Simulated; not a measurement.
Problem. Name a neutral molecule of C, F, O, Si and H with HOMO–LUMO gap (B3LYP/def2-TZVPP) between 7.65 and 7.95 eV and LUMO energy (ωB97M-V/def2-TZVPP) between 1.25 and 1.55 eV (PBE0-D4/def2-TZVP geometry).

Solution. `O[SiH2]C(F)F` (7.83 eV, 1.54 eV); `C#C[SiH](O)F` (7.69 eV, 1.43 eV); `F[SiH]1C[SiH2]O1` (7.78 eV, 1.42 eV). Other molecules can fit too; these were computed, each in one conformer that needn't be the lowest.

B3LYP here is the variant with VWN-RPA as its local correlation; programs differ in this.

Wall-clock time of a run on species here: PBE0-D4/def2-TZVP vibrational analysis, 2.5 min. It ran on 2 threads of Arm Neoverse V1. Shared host; development build.
